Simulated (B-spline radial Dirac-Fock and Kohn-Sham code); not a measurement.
# Scattering functions of Cm

System: atomic curium in the configuration 1s2 2s2 2p6 3s2 3p6 3d10 4s2 4p6 4d10 4f14 5s2 5p6 5d10 5f5 6s2 6p6 6d3 7s2 (an excited configuration).

Method: configuration-average Dirac-Fock orbitals. Computed with a B-spline atomic structure program. f₀ is the Fourier transform of the spherical electron density, S the Waller-Hartree incoherent function, and s = sin θ/λ.

```
s (Å⁻¹)      f₀       S
      0  96.000   0.000
   0.05  94.248   2.211
    0.1  90.101   6.024
   0.15  85.261   9.483
    0.2  80.490  12.756
   0.25  75.954  15.800
    0.3  71.700  18.626
   0.35  67.761  21.296
    0.4  64.152  23.804
   0.45  60.858  26.119
    0.5  57.848  28.249
    0.6  52.529  32.120
    0.7  47.949  35.690
    0.8  43.963  39.029
    0.9  40.479  42.136
      1  37.422  45.016
    1.1  34.714  47.665
    1.2  32.283  50.066
    1.4  28.038  54.145
    1.6  24.434  57.489
    1.8  21.415  60.402
      2  18.978  63.059
    2.5  15.052  68.925
      3  12.880  73.730
    3.5  11.176  77.413
      4   9.561  80.173
      5   6.950  84.046
      6   5.479  86.725
```

f₀ starts at the number of electrons, 96, and has fallen to half at s ≈ 0.70 Å⁻¹. The sum of ⟨r²⟩ over the electrons is 101.9 bohr². It fixes the forward electron scattering factor, f_e(0) = (a₀/3)Σ⟨r²⟩ = 17.966 Å.
